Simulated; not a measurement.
Species: P+. Configuration: [He] 2s2 2p5.75 3s2 3p2 4s0.25 (fractional occupations, a model configuration). All-electron calculation, scalar-relativistic Kohn-Sham, LDA (Slater exchange, Perdew-Wang correlation), spin-polarised, spherical densities, finite nucleus; open shells are filled with parallel spins first; Fermi nuclear charge, rms radius 3.1889 fm. Program: a radial shooting solver on a logarithmic mesh with Libxc functionals.

Normalised radial functions P(r) = r R(r), r in bohr:

r,3s down
0.00657,0.0601
0.00988,0.0856
0.01486,0.1188
0.02217,0.1572
0.03333,0.1957
0.04973,0.2170
0.07478,0.1936
0.1125,0.0897
0.1678,-0.1022
0.2523,-0.3243
0.3794,-0.3994
0.566,-0.1566
0.8511,0.3629
1.27,0.7753
1.909,0.7403
2.871,0.3703
4.284,0.0902
6.442,0.0078
9.687,0.0002
14.45,0.0000

3s down: eigenvalue -23.957 eV, 2 radial nodes at r = 0.138, 0.649 bohr, <r> = 1.78 bohr, 90 % of the charge inside 2.69 bohr.

Timing: the run behind this took 0.13 s on one thread (processor not recorded).
